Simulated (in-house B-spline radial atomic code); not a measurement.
Checks on a self-consistent run for the hassium ion Hs⁺, [Rn] 5f13 5g1 6d5 7s2. Computed with a B-spline radial code for spherical atoms: Dirac-Hartree-Fock, average of configuration, Fermi nucleus of rms radius 5.96664 fm.

```csv
orbital,q,ε (Eh),<1/r>,<r²>,small-component weight
1s1/2,2,-6413.10792,169.803,0.000160045,0.18763
2s1/2,2,-1289.09532,44.862,0.00228792,0.045848
2p1/2,2,-1250.78763,45.1507,0.00150228,0.046305
2p3/2,4,-925.99112,27.5083,0.00264991,0.03593
3s1/2,2,-346.20875,15.8717,0.0150137,0.016061
3p1/2,2,-328.26489,15.845,0.013217,0.016095
3p3/2,4,-249.81325,11.1668,0.0191672,0.013048
3d3/2,4,-222.36110,11.046,0.0141258,0.012903
3d5/2,6,-208.42784,10.2928,0.0156522,0.012232
4s1/2,2,-99.35758,6.76027,0.0677527,0.0061562
4p1/2,2,-90.75048,6.66702,0.0661635,0.0060716
4p3/2,4,-68.51544,5.10902,0.0899986,0.004961
4d3/2,4,-55.16692,4.93188,0.0861753,0.0047165
4d5/2,6,-51.41942,4.66387,0.0931685,0.0044642
5s1/2,2,-26.16121,3.07508,0.26965,0.0022144
5p1/2,2,-22.35060,2.96625,0.282816,0.0021074
5p3/2,4,-16.23482,2.37931,0.380357,0.001678
4f5/2,6,-33.88440,4.43103,0.0811805,0.0040876
4f7/2,8,-32.81271,4.33135,0.0842815,0.0039829
5d3/2,4,-10.60822,2.16819,0.439798,0.0014408
5d5/2,6,-9.69894,2.0599,0.476332,0.0013447
6s1/2,2,-5.34295,1.3506,1.17671,0.0006284
6p1/2,2,-3.94732,1.24281,1.36769,0.00054595
6p3/2,4,-2.67895,0.980195,1.99355,0.00037348
5f5/2,5.5714,-3.09822,1.67188,0.704044,0.00093219
5f7/2,7.4286,-2.92156,1.62949,0.738193,0.00089444
5g7/2,0.44444,-0.08003,0.080112,205.9,2.1361e-06
5g9/2,0.55556,-0.08003,0.0801163,205.887,2.1363e-06
6d3/2,2,-1.11260,0.74389,3.42859,0.00021933
6d5/2,3,-1.02876,0.696579,3.83645,0.00019229
7s1/2,2,-0.94243,0.519357,6.85101,0.00011176
```

Electron-electron repulsion V_ee = 14749.6423 hartree.

(1) What total energy follows from the eigenvalues?

(2) Does the Dirac virial theorem hold?

(3) What diamagnetic shielding (Lamb formula) and susceptibility (Langevin formula) do the radii give?

## Answers

(1) The eigenvalues count the repulsion twice, so E = Σqε - V_ee = -28085.555 - 14749.642 = -42835.197 hartree; the run printed -42835.197.

(2) For a point nucleus E = -2c²Σq·w, with w the small-component weight. Here Σq·w = 1.1372 and c = 137.0360, so the ratio E/(-2c²Σq·w) is 1.002884; the finite nucleus accounts for the departure from 1.

(3) σ = (α²/3)Σq<1/r> = 1077.8/(3·137.036²) = 19131 ppm, and χ = -0.79199×10⁻⁶·Σq<r²> = -214.4×10⁻⁶ cm³/mol with Σq<r²> = 270.67 bohr². Both are non-relativistic formulas without the paramagnetism of open shells; for so heavy an element the full relativistic shielding is larger by tens of per cent and can be twice as large.

Timing: the calculation behind this took 5.6 s (wall time) on one thread (processor not recorded).
